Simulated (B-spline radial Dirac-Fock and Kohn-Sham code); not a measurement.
## How the binding energies of Ra²⁺ add up

System: Ra²⁺, 1s2 2s2 2p6 3s2 3p6 3d10 4s2 4p6 4d10 4f14 5s2 5p6 5d10 6s2 6p6, inside a Watson sphere of charge -2 and radius 2.2 Å (a model of the Madelung potential; inside it an electron's potential energy is raised by 13.1 eV); nuclear rms radius 5.7211 fm (A = 226).

Method: Dirac-Fock energy differences between relaxed states, corrected for Breit and QED terms. Computed with a B-spline atomic structure program. The model has no electron correlation. Energies are counted from the vacuum level.

All terms are in eV, carry their sign (relaxation lowers the binding energy) and add up to the binding energy; ⟨r⟩ is the mean radius of the orbital in the initial state.

```
subshell  −ε (Koopmans)  relaxation    Breit  self-energy  vacuum polarisation  binding energy  ⟨r⟩ (bohr)
       K       104646.9     -100.08  -411.19      -285.69                66.97        103916.9       0.015
      L1        19391.0      -59.63   -49.73       -45.30                10.16         19246.5       0.060
      L2        18641.3      -65.15   -82.31        -3.00                 0.99         18491.9       0.049
      L3        15562.1      -59.87   -45.43        -4.01                -0.32         15452.4       0.059
      M1         4888.3      -33.16    -9.54       -10.60                 2.35          4837.4       0.157
      M2         4549.6      -34.65   -16.26        -0.94                 0.25          4498.0       0.148
      M3         3840.8      -31.74    -8.28        -1.03                -0.10          3799.6       0.165
      M4         3300.1      -35.28    -7.07         0.72                -0.11          3258.3       0.143
      M5         3154.3      -34.30    -4.59         0.34                -0.10          3115.7       0.148
      N1         1241.9      -14.50    -2.04        -2.75                 0.61          1223.3       0.343
      N2         1090.5      -14.60    -3.62        -0.18                 0.06          1072.2       0.343
      N3          907.7      -13.05    -1.53        -0.20                -0.03           892.9       0.377
      N4          663.4      -13.21    -1.03         0.22                -0.04           649.3       0.377
      N5          629.1      -12.74    -0.45         0.13                -0.03           616.0       0.387
      N6          307.9      -13.28     0.16         0.19                -0.03           294.9       0.384
      N7          299.5      -13.03     0.41         0.16                -0.03           287.0       0.390
      O1          271.0       -4.98    -0.35        -0.61                 0.14           265.2       0.737
      O2          212.3       -4.73    -0.65        -0.01                 0.01           206.9       0.773
      O3          172.3       -4.09    -0.19        -0.01                -0.01           168.0       0.850
      O4          83.66       -3.46    -0.04         0.07                -0.01           80.22       0.979
      O5          77.81       -3.27     0.05         0.05                -0.01           74.63       1.009
      P1          42.82       -0.81    -0.04        -0.11                 0.03           41.88       1.705
      P2          25.14       -0.73    -0.08         0.01                 0.00           24.34       1.909
      P3          18.71       -0.52    -0.01         0.01                 0.00           18.17       2.138
```

For the deepest level, K (1s), the Breit terms make up -0.396 % of the binding energy, QED -0.210 % and orbital relaxation -0.096 %.

Spin-orbit splittings: 2p 3039.4 eV, 3p 698.4 eV, 3d 142.7 eV, 4p 179.3 eV, 4d 33.28 eV, 4f 7.95 eV, 5p 38.95 eV, 5d 5.59 eV.
